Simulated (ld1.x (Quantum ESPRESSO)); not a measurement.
# Pseudopotential generation for plutonium (Pu): PAW, PBEsol, scalar-relativistic.

ld1.x (Quantum ESPRESSO) 7.5 input, shortened:

```
&input
   title='Pu', zed=94., rel=1, dft='PBESOL', iswitch=3,
   config='[Rn] 5f6 6d0 7s1.5 7p0'
 /
 &inputp
   pseudotype=3, lpaw=.true., tm=.true., lloc=-2, rcloc=1.50,
   nlcc=.true., new_core_ps=.true., rcore=0.70,
   which_augfun='PSQ', rmatch_augfun=0.75
 /
8
6S  1  0   2.00   0.00  2.10  2.65  0.0
7S  2  0   1.50   0.00  2.10  2.65  0.0
6P  2  1   6.00   0.00  2.30  2.70  0.0
7P  3  1   0.00   0.00  2.30  2.70  0.0
6D  3  2   0.00   0.00  0.85  0.90  0.0
6D  3  2   0.00   0.80  0.85  0.90  0.0
5F  4  3   6.00   0.00  1.10  1.20  0.0
5F  4  3   0.00   0.65  1.10  1.20  0.0
 &test
   configts(1)='5f6 6s2 6p6 6d0 7s1.5 7p0'
 /
```

(1) Estimate the cutoffs (Ry, on a coarse ladder) from which the occupation-weighted sum of valence levels, in a spherical-Bessel basis at the reference potential, stays within 10 and 1 mRy of its value at 400 Ry.

(2) What does a ghost test show?

(3) Is the overlap operator S = 1 + Σ q|β⟩⟨β| positive definite (Bessel basis up to 400 Ry)?

(4) Which valence shell sets the plane-wave cutoff?

Answers

(1) 100 Ry and 160 Ry.

(2) Ghost state, extra bound levels that the all-electron valence spectrum of the same l lacks: d at -108.5 eV. A true bound ghost makes a file unfit for plane-wave use.

(3) No: its lowest eigenvalue is 0.000, in the p channel, so the generalised eigenproblem breaks down once the basis is large enough.

(4) 5f: its level needs 140 Ry to come within 1 mRy, against 15 Ry for 7s.

Its largest configuration-test error is -34 meV (5f7 6s2 6p6 6d0 7s0 7p0). Test run stopped at test 5 of 7 (negative rho).

Its overlap operator is not positive definite in a basis up to 400 Ry (lowest eigenvalue p 0.0000), so the file is unfit for use: the generalised eigenproblem breaks down once the basis is large enough, and its test numbers describe a broken file.

The calculation behind this took 2.5 s of wall time on one thread (processor not recorded).
